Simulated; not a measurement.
C2H3BeF3⁻, that is BeMe(CF3) with one electron more. Charge -1, multiplicity 2. Geometry PBE0-D4/def2-SVP, that of the neutral singlet; atoms count from 1.

```xyz
9

Be    0.0272    0.0394   -0.0512
C     0.7946    0.7313   -1.3539
H     1.0491    1.7909   -1.1736
H     0.1721    0.7037   -2.2660
H     1.7398    0.2138   -1.5978
C    -0.7684   -0.7009    1.3075
F     0.0086   -0.7322    2.4120
F    -1.1189   -1.9823    1.0580
F    -1.9041   -0.0637    1.6651
```

The highest occupied level of the charge -1 doublet lies above zero (up to 1.80 eV). By energy differences it is unbound by 0.58 eV (vertical, to the charge 0 singlet, at PBE0-D4/def2-TZVPD) and held by the finite basis.

Problem. Estimate the Mulliken populations from the PBE0/def2-TZVPD orbitals of the program.

Solution. 
```csv
atom,charge (e),spin (α − β)
Be1,-0.91,0.95
C2,-0.23,-0.13
H3,0.05,0.04
H4,0.04,0.04
H5,0.12,0.01
C6,0.52,0.22
F7,-0.22,-0.03
F8,-0.22,-0.03
F9,-0.15,-0.08
```
Mulliken values and Mayer orders depend strongly on the basis. With diffuse functions, as here, like atoms can get unlike values, and bond orders can come out too low or too high.

Problem. Where does the spin sit?

Solution. Summed by element: Be 0.95, C 0.09, H 0.10, F -0.14, of 1 unpaired in all. Largest on single atoms: Be1 0.95, C6 0.22, C2 -0.13.

Problem. And the Mayer bond orders between bonded heavy atoms (over 0.3)?

Solution. Be1–C2 0.39 (1.66 Å); Be1–C6 1.73 (1.74 Å); C6–F7 0.94 (1.35 Å); C6–F8 0.94 (1.35 Å); C6–F9 0.91 (1.35 Å). Values over 0.3 also appear between atoms too far apart for a bond (C2–C6 0.33 at 3.40 Å); they arise where an orbital or an unpaired electron spreads over both atoms.
